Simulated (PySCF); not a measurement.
Spinor energies of Sg⁷⁹⁺ (seaborgium, charge +79)

Start: [Ar] 3d9; 3d3/2 filled at m_j = -3/2, -1/2, +1/2, +3/2; 3d5/2 filled at m_j = -3/2, -1/2, +1/2, +3/2, +5/2. Calculated with PySCF 2.14 in an uncontracted even-tempered set (15 s from 32 bohr⁻², ratio 2.8; 13 p from 42 bohr⁻², ratio 2.8; 8 d from 42 bohr⁻², ratio 2.8; 3 f from 150 bohr⁻², ratio 3): generalised Hartree-Fock with the X2C-1e Hamiltonian and a Gaussian nucleus; one run each with spin-orbit coupling (SO) switched off, then screened by Boettger's factors.

```tsv
spinor shell	electrons	ε, spin-free (eV)	ε, screened SO (eV)	weight of nominal j (screened SO)	rms radius, screened SO (bohr)
1s1/2	2	-172063.6	-171866.4	1.000	0.0120
2s1/2	2	-39015.8	-38954.1	1.000	0.0490
2p1/2	2	-31858.0	-37970.8	1.000	0.0404
2p3/2	4	-31858.0	-29964.7	1.000	0.0518
3s1/2	2	-14353.5	-14336.1	1.000	0.124
3p1/2	2	-12360.6	-13908.8	1.000	0.117
3p3/2	4	-12360.6	-11860.2	1.000	0.138
3d3/2	4	-11044.1	-11271.4	1.000	0.117
3d5/2	5	-11044.1	-10888.9	1.000	0.122
```

| quantity | spin-free | screened SO |
| --- | --- | --- |
| E (hartree) | -33829.33058 | -34061.47560 |
| M_J | 5/2 | 5/2 |
| ⟨J²⟩ | 8.750 | 8.750 |
| ⟨L²⟩ | 6.000 | 6.345 |
| ⟨S²⟩ | 0.750 | 1.095 |

Each row is a mean over spinors that exchange with the open shell spreads, by up to 40.903 eV (3p3/2).

Breit and QED terms are absent; they matter most for the inner s and p1/2 levels.

Densities and radii are taken from the X2C orbitals without a picture-change correction, which distorts them close to the nucleus.

Without spin-orbit coupling the j labels of p, d and f shells carry no meaning; the spin-free column gives the mean over the occupied spinors of each nl shell.
